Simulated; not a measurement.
Ideal-gas functions of `F[B]([AlH2])[O][AlH2]` at 800 K and 1 bar, from a frequency run at PBE0-D4/def2-TZVP.

Molar mass 103.8 g/mol, point group Cs (symmetry number 1), electronic degeneracy 1, moments of inertia 89.223, 363.696, 437.53 u Å². Harmonic wavenumbers (cm⁻¹, unscaled): 45, 47, 75, 101, 131, 306, 336, 508, 549, 574, 581, 615, 753, 790, 814, 1180, 1413, 1900, 1903, 1960, 1973.

Use S(trans) = R[1.5 ln M + 2.5 ln T − 1.1517]; rotational temperatures θ = 24.2544 K / I; S(rot) = R[ln(√π/σ · √(T³/θAθBθC)) + 1.5]; for each mode x = 1.438777 ν̃/T, S = R[x/(eˣ − 1) − ln(1 − e⁻ˣ)] and H = RT x/(eˣ − 1); 1 cm⁻¹ = 0.0119627 kJ/mol; R = 8.31446 J/(mol·K).

Task: By hand: the entropy, in J/(mol·K).

Result: Translation 187.3. Rotation: θ = 0.2718, 0.0667, 0.0554 K, giving 129.3. Vibration, mode by mode: 29.22, 28.86, 24.98, 22.51, 20.35, 13.38, 12.63, 9.35, 8.75, 8.41, 8.32, 7.89, 6.40, 6.06, 5.85, 3.46, 2.49, 1.24, 1.24, 1.14, 1.12, in all 223.6. Electronic 0.0. Sum 540.2 J/(mol·K).

Task: By hand: H − E and G − E in kJ/mol, counted from the electronic energy.

Result: Zero-point energy ½ × 16554 × 0.0119627 = 99.0; thermal vibration 75.3; translation, rotation and pV give 4 RT = 26.6. H − E = 200.9 kJ/mol, and G − E = 200.9 − 800 × 540.2/1000 = -231.3 kJ/mol.

Vibration gives 41 % of the entropy, 125.9 J/(mol·K) of it from the modes under 150 cm⁻¹: soft modes count most, and the harmonic formula is weakest for them. The sum counts one conformer and one mirror image; others add a mixing term.

Wall times of runs on this molecule (9 atoms): PBE0-D4/def2-TZVP relaxation, 66 s; PBE0-D4/def2-TZVP vibrational analysis, 3 min. They ran on 2 threads of Arm Neoverse V2. The hosts were shared with other jobs. The program was a development build.
